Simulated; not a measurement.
Mulliken charges of CF₂NOSi (`O=C=N[Si](F)F`) radical from PBE/def2-TZVPP (PBE0-D4/def2-TZVP geometry).

```
atom   x (Å)   y (Å)   z (Å)  charge (e)
  O1   1.397  -2.101   1.220      -0.133
  C2   0.876  -1.185   0.737       0.181
  N3   0.373  -0.206   0.256      -0.132
 Si4  -0.850   0.522  -0.664       0.549
  F5  -0.165   1.323  -1.847      -0.233
  F6  -1.589   1.583   0.252      -0.233
```

Problem. By hand: the dipole of these point charges (1 e Å = 4.8032 D).

Solution. Σ q r = (-0.134, -0.298, -0.056) e Å, of length 0.332 e Å = 1.59 D.

Problem. How does the dipole of the full density compare? (Estimate.)

Solution. Computed: (-0.112, -0.121, -0.062) e Å, 0.85 D; the point charges give 1.87 times that, at 21° from its direction.

Point charges leave out the atoms' own dipoles, such as those of lone pairs, and Mulliken's split depends on the basis, so the two needn't agree.

Wall-clock times of runs on this molecule (6 atoms): PBE0-D4/def2-TZVPP single point, 3.1 s; PBE0-D4/def2-TZVP relaxation, 33 s; PBE0-D4/def2-TZVP vibrational analysis, 76 s. They ran on 4 threads of Arm Neoverse V2. The hosts were shared with other jobs. The program was a development build.
